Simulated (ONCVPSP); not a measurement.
**Logarithmic derivatives: aluminium, ONCV**

ONCVPSP 4.0.1 input, shortened (lines: element, Z, core and valence counts, functional; n l f; lmax; l rc ep ncon nbas qcut; lloc lpopt rc5 dvloc0; l nproj debl; icmod fcfact rcfact), LDA (Perdew-Zunger), fully relativistic:

```
  Al 13.00    3    2        3      upf
    1    0    2.00
    2    0    2.00
    2    1    6.00
    3    0    2.00
    3    1    1.00
    2
    0    1.95    0.00    5    9    2.70
    1    2.40    0.00    4    7    2.90
    2    2.15    0.19    4    9    5.00
    4    5    1.75   -1.00
    0    2    2.40
    1    1    3.00
    2    2    0.60
    3    4.75    1.30
```

Open shells are filled in proportion to 2j + 1.

The phase is arctan(r·R′/R) of the radial function R(r), unwrapped; energies in Ha, scanned from -2 to 5 Ha. A pole is an energy at which the radial function vanishes at the test radius. The pseudo phase is shifted by a multiple of π to meet the all-electron one at the reference energy, and phase errors are pseudo minus all-electron; the curves can meet again beyond the range given. Levels narrower than the energy grid can be missing from the lists of poles.

```tsv
channel	radius (bohr)	reference energy (Ha)	poles, all-electron	poles, pseudo	unbroken range about the reference energy with phases within 0.05 rad	phase error 1 Ha above the reference energy (rad)
s	1.99	-0.29	1.53	1.52, 4.43	below 3.3	-0.001
p3/2	2.43	-0.10	0.96, 4.88	0.87, 3.28	below 1.1	-0.028
p1/2	2.43	-0.10	0.95, 4.87	0.86, 3.28	below 1.1	-0.028
d5/2	2.18	0.19	1.66	1.66	below 2.6	+0.000
d3/2	2.18	0.19	1.66	1.66	below 2.6	+0.000
```

Note: no bound ghost flagged; GHOST(+) flagged for s at 124.5 eV.

Phases in the p3/2 channel:

| E (Ha) | all-electron | pseudo |
| --- | --- | --- |
| -1.98 | 1.286 | 1.281 |
| -1.80 | 1.264 | 1.259 |
| -1.62 | 1.237 | 1.232 |
| -1.44 | 1.203 | 1.198 |
| -1.26 | 1.158 | 1.153 |
| -1.08 | 1.097 | 1.091 |
| -0.90 | 1.008 | 1.001 |
| -0.72 | 0.866 | 0.859 |
| -0.54 | 0.619 | 0.611 |
| -0.36 | 0.171 | 0.166 |
| -0.18 | -0.445 | -0.446 |
| 0.00 | -0.913 | -0.914 |
| 0.18 | -1.175 | -1.179 |
| 0.36 | -1.327 | -1.334 |
| 0.54 | -1.426 | -1.438 |
| 0.72 | -1.497 | -1.516 |
| 0.90 | -1.554 | -1.583 |
| 1.08 | -1.605 | -1.649 |
| 1.26 | -1.653 | -1.727 |
| 1.44 | -1.704 | -1.840 |
| 1.62 | -1.764 | -2.061 |
| 1.80 | -1.843 | -2.699 |
| 1.98 | -1.962 | -3.840 |
| 2.16 | -2.173 | -4.290 |
| 2.34 | -2.621 | -4.458 |
| 2.52 | -3.407 | -4.546 |
| 2.70 | -3.984 | -4.602 |
| 2.88 | -4.251 | -4.644 |
| 3.06 | -4.388 | -4.677 |
| 3.24 | -4.470 | -4.706 |
| 3.42 | -4.525 | -4.734 |
| 3.60 | -4.566 | -4.761 |
| 3.78 | -4.597 | -4.789 |
| 3.96 | -4.623 | -4.822 |
| 4.14 | -4.644 | -4.861 |
| 4.32 | -4.663 | -4.913 |
| 4.50 | -4.680 | -4.989 |
| 4.68 | -4.696 | -5.116 |
| 4.86 | -4.711 | -5.377 |

Time and hardware: the ONCVPSP run behind this took 3 s (wall time) on one thread (processor not recorded).
